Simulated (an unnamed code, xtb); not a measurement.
One start, two levels: Cu2F2, start arrangement: two intended bridges, planar ring.

```xyz
4

Cu    -0.4380    -0.9285    -0.9774
Cu     0.4380     0.9285     0.9774
F     -0.0775     1.0805    -0.9918
F      0.0775    -1.0805     0.9918
```
Charge 0, spin multiplicity 1.

With GFN2-xTB as run in xtb the first stationary point (minimum) lies 6.66 kJ/mol below the start; the network of the start is kept, and the end is planar, 4 bonds (2 Cu with 2 neighbours, 2 F with 2 neighbours); point group D2h.

**Question.** What does B3LYP (VWN5)-D3(BJ)/def2-TZVP, restricted in the unnamed code give from the same start?

**Answer.** The same connectivity: the first stationary point (minimum) lies 11.38 kJ/mol below the start; the network of the start is kept, and the end is planar, 4 bonds (2 Cu with 2 neighbours, 2 F with 2 neighbours); point group D2h.
Bond lengths (Å): Cu1–F3 1.988, Cu1–F4 1.988, Cu2–F3 1.988, Cu2–F4 1.988; angles (°): F3–Cu1–F4 101.4, F3–Cu2–F4 101.4, Cu1–F3–Cu2 78.6, Cu1–F4–Cu2 78.6.  Bonds are judged by distance (1.2 times the sum of covalent radii, 1.32 for bridging hydrogen, 1.5 where pieces are held stiffly; atoms across a flat four-ring of two O, N, S or halogen bridges, and doubly bridged s-block atoms, are not joined).
